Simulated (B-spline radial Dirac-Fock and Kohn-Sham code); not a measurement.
**What relativity does to the binding energies of Fm³⁷⁺**

System: the Fm³⁷⁺ ion, configuration [Kr] 4d10 4f14 5s2 5p1.

Both columns are ΔSCF binding energies of the configuration average from a radial atomic solver: non-relativistic Hartree-Fock with a point nucleus, and Dirac-Fock with a finite nucleus and the Coulomb interaction alone, averaged over the two j levels with weights 2j+1.

| shell | Hartree-Fock (eV) | Dirac-Fock (eV) | shift (eV) | shift (%) |
| --- | --- | --- | --- | --- |
| 1s | 121361.4 | 144199.3 | +22837.90 | +18.82 |
| 2s | 22571.4 | 29000.4 | +6428.97 | +28.48 |
| 2p | 21912.2 | 24163.2 | +2251.04 | +10.27 |
| 3s | 6788.0 | 8485.4 | +1697.40 | +25.01 |
| 3p | 6461.2 | 7129.4 | +668.14 | +10.34 |
| 3d | 5860.0 | 5848.2 | -11.78 | -0.20 |
| 4s | 2653.4 | 3154.6 | +501.14 | +18.89 |
| 4p | 2495.1 | 2694.0 | +198.90 | +7.97 |
| 4d | 2204.5 | 2209.4 | +4.93 | +0.22 |
| 4f | 1802.2 | 1762.7 | -39.57 | -2.20 |
| 5s | 1341.1 | 1514.0 | +172.97 | +12.90 |
| 5p | 1277.1 | 1347.4 | +70.26 | +5.50 |

Relativity binds 1s, 2s, 2p, 3s, 3p, 4s, 4p, 4d, 5s, 5p more strongly, among those listed most of all 2s in relative terms, and 3d, 4f more weakly, because the contracted s and p shells screen the nucleus better.

Values without a named source are computed, but for edge energies of neutral atoms, which are taken from tables.
